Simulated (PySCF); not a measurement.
PySCF input for C₃H₃Cl₂F, SMILES F[C@H]1C(C1)(Cl)Cl, ωB97X/def2-TZVP. The structure is a stationary point at B3LYP-D3(BJ)/def2-SVP. The structure was generated by enumeration; whether it is a known compound was not checked.

```python
import numpy as np
from pyscf import gto, scf, dft, lo
from pyscf.data import radii
from pyscf.prop.polarizability import rks as pol

mol = gto.M(
    atom='''
    F    -1.94478591   -0.52582484   -1.02324891
    C    -1.38169921    0.00200395    0.08760262
    C    -0.77367413    1.37595271   -0.00459291
    C     0.11045308    0.16284767    0.13138583
    Cl    1.04160783   -0.36347149   -1.26920327
    Cl    0.91730518   -0.11282433    1.68428625
    H    -1.88481684   -0.31208316    1.00817355
    H    -0.85859454    2.05150964    0.85025031
    H    -0.78551529    1.84520006   -0.99196748
    ''',
    basis='def2-TZVP',
    charge=0,
    spin=0,
    max_memory=1600,
    verbose=4,
)
mf = dft.RKS(mol, xc='wb97x').density_fit(auxbasis='def2-universal-jkfit')
mf.grids.level = 3
mf.conv_tol = 1e-10
mf.max_cycle = 100
mf.kernel()
mf.analyze()

# [left out here: the lines that compute and print the populations, bond orders and multipoles]
```

Log of the run:

```
[...]
MO #155 energy= 3.10568336342805   occ= 0
MO #156 energy= 3.12978591670144   occ= 0
MO #157 energy= 3.17346730044869   occ= 0
MO #158 energy= 3.18052985323022   occ= 0
MO #159 energy= 3.21410623597825   occ= 0
MO #160 energy= 3.24700641665228   occ= 0
MO #161 energy= 3.26544839720426   occ= 0
MO #162 energy= 3.31783859956137   occ= 0
MO #163 energy= 3.41384589027599   occ= 0
MO #164 energy= 3.4443420388565    occ= 0
MO #165 energy= 3.54121185580774   occ= 0
MO #166 energy= 3.55172708936094   occ= 0
MO #167 energy= 3.56446959586808   occ= 0
MO #168 energy= 3.62616615451648   occ= 0
MO #169 energy= 3.64862859379467   occ= 0
MO #170 energy= 3.71575356492234   occ= 0
MO #171 energy= 3.74693154835345   occ= 0
MO #172 energy= 3.8417769101534    occ= 0
MO #173 energy= 3.85766537679917   occ= 0
MO #174 energy= 3.927311608906     occ= 0
MO #175 energy= 3.96079178677617   occ= 0
MO #176 energy= 4.01455383261686   occ= 0
MO #177 energy= 4.04616456379482   occ= 0
MO #178 energy= 4.10559509753389   occ= 0
MO #179 energy= 4.14412901884111   occ= 0
MO #180 energy= 4.16752270896342   occ= 0
MO #181 energy= 4.23036774763802   occ= 0
MO #182 energy= 4.24257950545723   occ= 0
MO #183 energy= 4.26064011699415   occ= 0
MO #184 energy= 4.32600005194987   occ= 0
MO #185 energy= 4.36628685533904   occ= 0
MO #186 energy= 4.38136647610085   occ= 0
MO #187 energy= 4.47549485962784   occ= 0
MO #188 energy= 4.58316362050582   occ= 0
MO #189 energy= 4.84233246203785   occ= 0
MO #190 energy= 4.86388443277255   occ= 0
MO #191 energy= 5.01567126761931   occ= 0
MO #192 energy= 5.38261032439129   occ= 0
MO #193 energy= 6.96785842392697   occ= 0
MO #194 energy= 6.97038834661537   occ= 0
MO #195 energy= 7.07292145588649   occ= 0
MO #196 energy= 7.07691833300768   occ= 0
MO #197 energy= 7.36528717474738   occ= 0
MO #198 energy= 7.40745232444228   occ= 0
MO #199 energy= 7.4474251133976    occ= 0
MO #200 energy= 8.45810285095436   occ= 0
MO #201 energy= 8.47086209048987   occ= 0
MO #202 energy= 8.87551473453924   occ= 0
MO #203 energy= 8.93281694340301   occ= 0
MO #204 energy= 9.07701466232852   occ= 0
MO #205 energy= 10.8227912101191   occ= 0
MO #206 energy= 10.8367383304602   occ= 0
MO #207 energy= 10.8488035055885   occ= 0
MO #208 energy= 10.8979602876381   occ= 0
MO #209 energy= 11.3511029070703   occ= 0
MO #210 energy= 11.4154734826277   occ= 0
MO #211 energy= 22.1645699880237   occ= 0
MO #212 energy= 22.4085296221224   occ= 0
MO #213 energy= 22.5515166371741   occ= 0
MO #214 energy= 25.3249607141622   occ= 0
MO #215 energy= 25.7707189205079   occ= 0
MO #216 energy= 57.2340348457597   occ= 0
 ** Mulliken pop on meta-lowdin orthogonal AOs  **
 ** Mulliken pop  **
pop of  0 F 1s            1.99997
pop of  0 F 2s            1.83108
pop of  0 F 3s            0.00428
pop of  0 F 4s            0.00058
pop of  0 F 5s            0.00002
pop of  0 F 2px           1.87588
pop of  0 F 2py           1.88936
pop of  0 F 2pz           1.66560
pop of  0 F 3px           0.00291
pop of  0 F 3py           0.00283
pop of  0 F 3pz           0.00240
pop of  0 F 4px           0.00018
pop of  0 F 4py           0.00018
pop of  0 F 4pz           0.00019
pop of  0 F 3dxy          0.00071
pop of  0 F 3dyz          0.00191
pop of  0 F 3dz^2         0.00193
pop of  0 F 3dxz          0.00206
pop of  0 F 3dx2-y2       0.00044
pop of  0 F 4dxy          0.00009
pop of  0 F 4dyz          0.00020
pop of  0 F 4dz^2         0.00022
pop of  0 F 4dxz          0.00021
pop of  0 F 4dx2-y2       0.00003
pop of  0 F 4f-3          0.00001
pop of  0 F 4f-2          0.00008
pop of  0 F 4f-1          0.00008
pop of  0 F 4f+0          0.00005
pop of  0 F 4f+1          0.00009
pop of  0 F 4f+2          0.00004
pop of  0 F 4f+3          0.00001
pop of  1 C 1s            1.99992
pop of  1 C 2s            0.93712
pop of  1 C 3s            0.00513
pop of  1 C 4s            0.00086
pop of  1 C 5s            0.00015
pop of  1 C 2px           0.95087
pop of  1 C 2py           1.01013
pop of  1 C 2pz           0.86204
pop of  1 C 3px           0.00656
pop of  1 C 3py           0.00503
pop of  1 C 3pz           0.00775
pop of  1 C 4px           0.00046
pop of  1 C 4py           0.00019
pop of  1 C 4pz           0.00053
pop of  1 C 3dxy          0.00276
pop of  1 C 3dyz          0.00181
pop of  1 C 3dz^2         0.00545
pop of  1 C 3dxz          0.00188
pop of  1 C 3dx2-y2       0.00313
pop of  1 C 4dxy          0.00019
pop of  1 C 4dyz          0.00035
pop of  1 C 4dz^2         0.00020
pop of  1 C 4dxz          0.00065
pop of  1 C 4dx2-y2       0.00015
pop of  1 C 4f-3          0.00043
pop of  1 C 4f-2          0.00039
pop of  1 C 4f-1          0.00053
pop of  1 C 4f+0          0.00023
pop of  1 C 4f+1          0.00091
pop of  1 C 4f+2          0.00024
pop of  1 C 4f+3          0.00022
pop of  2 C 1s            1.99991
pop of  2 C 2s            1.00323
pop of  2 C 3s            0.00248
pop of  2 C 4s            0.00134
pop of  2 C 5s            0.00012
pop of  2 C 2px           1.08823
pop of  2 C 2py           0.96794
pop of  2 C 2pz           1.15974
pop of  2 C 3px           0.00222
pop of  2 C 3py           0.00532
pop of  2 C 3pz           0.00339
pop of  2 C 4px           0.00027
pop of  2 C 4py           0.00037
pop of  2 C 4pz           0.00058
pop of  2 C 3dxy          0.00177
pop of  2 C 3dyz          0.00070
pop of  2 C 3dz^2         0.00351
pop of  2 C 3dxz          0.00035
pop of  2 C 3dx2-y2       0.00236
pop of  2 C 4dxy          0.00022
pop of  2 C 4dyz          0.00061
pop of  2 C 4dz^2         0.00028
pop of  2 C 4dxz          0.00028
pop of  2 C 4dx2-y2       0.00016
pop of  2 C 4f-3          0.00040
pop of  2 C 4f-2          0.00009
pop of  2 C 4f-1          0.00137
pop of  2 C 4f+0          0.00012
pop of  2 C 4f+1          0.00005
pop of  2 C 4f+2          0.00045
pop of  2 C 4f+3          0.00010
pop of  3 C 1s            1.99993
pop of  3 C 2s            0.99663
pop of  3 C 3s            0.00422
pop of  3 C 4s            0.00173
pop of  3 C 5s            0.00012
pop of  3 C 2px           0.94149
pop of  3 C 2py           1.13398
pop of  3 C 2pz           0.85639
pop of  3 C 3px           0.00397
pop of  3 C 3py           0.00238
pop of  3 C 3pz           0.00435
pop of  3 C 4px           0.00107
pop of  3 C 4py           0.00040
pop of  3 C 4pz           0.00172
pop of  3 C 3dxy          0.00289
pop of  3 C 3dyz          0.00248
pop of  3 C 3dz^2         0.00561
pop of  3 C 3dxz          0.00275
pop of  3 C 3dx2-y2       0.00266
pop of  3 C 4dxy          0.00022
pop of  3 C 4dyz          0.00010
pop of  3 C 4dz^2         0.00013
pop of  3 C 4dxz          0.00031
pop of  3 C 4dx2-y2       0.00025
pop of  3 C 4f-3          0.00059
pop of  3 C 4f-2          0.00039
pop of  3 C 4f-1          0.00047
pop of  3 C 4f+0          0.00030
pop of  3 C 4f+1          0.00148
pop of  3 C 4f+2          0.00033
pop of  3 C 4f+3          0.00034
pop of  4 Cl 1s           1.99999
pop of  4 Cl 2s           1.99973
pop of  4 Cl 3s           1.86943
pop of  4 Cl 4s           0.00276
pop of  4 Cl 5s           0.00018
pop of  4 Cl 2px          1.99993
pop of  4 Cl 2py          1.99993
pop of  4 Cl 2pz          1.99991
pop of  4 Cl 3px          1.75715
pop of  4 Cl 3py          1.90594
pop of  4 Cl 3pz          1.48637
pop of  4 Cl 4px          0.00307
pop of  4 Cl 4py          0.00230
pop of  4 Cl 4pz          0.00437
pop of  4 Cl 5px          0.00020
pop of  4 Cl 5py          0.00012
pop of  4 Cl 5pz          0.00025
pop of  4 Cl 6px          0.00012
pop of  4 Cl 6py          0.00009
pop of  4 Cl 6pz          0.00010
pop of  4 Cl 3dxy         0.00175
pop of  4 Cl 3dyz         0.00318
pop of  4 Cl 3dz^2        0.00352
pop of  4 Cl 3dxz         0.00634
pop of  4 Cl 3dx2-y2      0.00145
pop of  4 Cl 4dxy         0.00011
pop of  4 Cl 4dyz         0.00012
pop of  4 Cl 4dz^2        0.00038
pop of  4 Cl 4dxz         0.00009
pop of  4 Cl 4dx2-y2      0.00013
pop of  4 Cl 4f-3         0.00006
pop of  4 Cl 4f-2         0.00024
pop of  4 Cl 4f-1         0.00018
pop of  4 Cl 4f+0         0.00020
pop of  4 Cl 4f+1         0.00034
pop of  4 Cl 4f+2         0.00019
pop of  4 Cl 4f+3         0.00005
pop of  5 Cl 1s           1.99999
pop of  5 Cl 2s           1.99973
pop of  5 Cl 3s           1.87253
pop of  5 Cl 4s           0.00266
pop of  5 Cl 5s           0.00018
pop of  5 Cl 2px          1.99993
pop of  5 Cl 2py          1.99994
pop of  5 Cl 2pz          1.99991
pop of  5 Cl 3px          1.81803
pop of  5 Cl 3py          1.95734
pop of  5 Cl 3pz          1.39138
pop of  5 Cl 4px          0.00247
pop of  5 Cl 4py          0.00196
pop of  5 Cl 4pz          0.00451
pop of  5 Cl 5px          0.00016
pop of  5 Cl 5py          0.00011
pop of  5 Cl 5pz          0.00026
pop of  5 Cl 6px          0.00010
pop of  5 Cl 6py          0.00009
pop of  5 Cl 6pz          0.00010
pop of  5 Cl 3dxy         0.00101
pop of  5 Cl 3dyz         0.00235
pop of  5 Cl 3dz^2        0.00551
pop of  5 Cl 3dxz         0.00594
pop of  5 Cl 3dx2-y2      0.00110
pop of  5 Cl 4dxy         0.00008
pop of  5 Cl 4dyz         0.00016
pop of  5 Cl 4dz^2        0.00030
pop of  5 Cl 4dxz         0.00014
pop of  5 Cl 4dx2-y2      0.00010
pop of  5 Cl 4f-3         0.00003
pop of  5 Cl 4f-2         0.00015
pop of  5 Cl 4f-1         0.00016
pop of  5 Cl 4f+0         0.00029
pop of  5 Cl 4f+1         0.00039
pop of  5 Cl 4f+2         0.00016
pop of  5 Cl 4f+3         0.00003
pop of  6 H 1s            0.85656
pop of  6 H 2s            0.00625
pop of  6 H 3s            0.00308
pop of  6 H 2px           0.00051
pop of  6 H 2py           0.00032
pop of  6 H 2pz           0.00075
pop of  7 H 1s            0.84679
pop of  7 H 2s            0.00526
pop of  7 H 3s            0.00266
pop of  7 H 2px           0.00008
pop of  7 H 2py           0.00048
pop of  7 H 2pz           0.00050
pop of  8 H 1s            0.84028
pop of  8 H 2s            0.00560
pop of  8 H 3s            0.00278
pop of  8 H 2px           0.00008
pop of  8 H 2py           0.00035
pop of  8 H 2pz           0.00064
 [note: PySCF takes these on meta-Lowdin orbitals]
 ** Mulliken atomic charges  **
charge of    0F =     -0.28359
charge of    1C =      0.19373
charge of    2C =     -0.24797
charge of    3C =      0.03035
charge of    4Cl =     -0.05027
charge of    5Cl =     -0.06927
charge of    6H =      0.13252
charge of    7H =      0.14423
charge of    8H =      0.15027
Dipole moment(X, Y, Z, Debye): -1.04145,  1.55709,  0.94094
Mulliken charges [-0.198   0.0581 -0.2981  0.1266 -0.0548 -0.074   0.1305  0.1496  0.16  ] spin [0. 0. 0. 0. 0. 0. 0. 0. 0.]
lowdin charges [ 0.1553 -0.3357 -0.2088 -0.7774  0.3765  0.3569  0.1399  0.1432  0.1502] spin [0. 0. 0. 0. 0. 0. 0. 0. 0.]
meta_lowdin charges [-0.2836  0.1937 -0.248   0.0303 -0.0503 -0.0693  0.1325  0.1442  0.1503] spin [0. 0. 0. 0. 0. 0. 0. 0. 0.]
IAO charges [-0.2934  0.1752 -0.3069 -0.0122 -0.0295 -0.05    0.1621  0.1741  0.1807] spin [0. 0. 0. 0. 0. 0. 0. 0. 0.]
bond order F1-C2: Mayer 1.073, Wiberg (Lowdin) 1.713
bond order C2-C3: Mayer 0.941, Wiberg (Lowdin) 1.246
bond order C2-C4: Mayer 0.920, Wiberg (Lowdin) 1.216
bond order C3-C4: Mayer 0.954, Wiberg (Lowdin) 1.252
bond order C2-Cl5: Mayer 0.024, Wiberg (Lowdin) 0.120
bond order C3-Cl5: Mayer 0.029, Wiberg (Lowdin) 0.121
bond order C4-Cl5: Mayer 1.131, Wiberg (Lowdin) 1.642
bond order C2-Cl6: Mayer 0.041, Wiberg (Lowdin) 0.123
bond order C3-Cl6: Mayer 0.026, Wiberg (Lowdin) 0.121
bond order C4-Cl6: Mayer 1.093, Wiberg (Lowdin) 1.620
bond order C2-H7: Mayer 0.980, Wiberg (Lowdin) 0.850
bond order C3-H8: Mayer 0.943, Wiberg (Lowdin) 0.861
bond order C3-H9: Mayer 0.949, Wiberg (Lowdin) 0.852
dipole / D [-1.0415  1.5571  0.9409] traceless quadrupole (Buckingham) / D A [[-2.0522 -2.3921 -4.4463]
 [-2.3921  2.6171 -1.2237]
 [-4.4463 -1.2237 -0.5649]]
ESP charges [-0.1723  0.1129 -0.3273 -0.0097 -0.0378 -0.0707  0.135   0.1695  0.2003]
Isotropic polarizability 57.0666452859
Polarizability anisotropy 12.1434350861
 [note: both in bohr^3. This anisotropy is taken from the diagonal elements alone (57.25, 49.97, 63.99), so it depends on the orientation; the rotation-invariant anisotropy also includes the off-diagonal elements (xy -4.37, xz 0.88, yz 1.39) and is larger]
```

Self-consistency was reached.

Cost: very roughly 2.6 core-minutes.
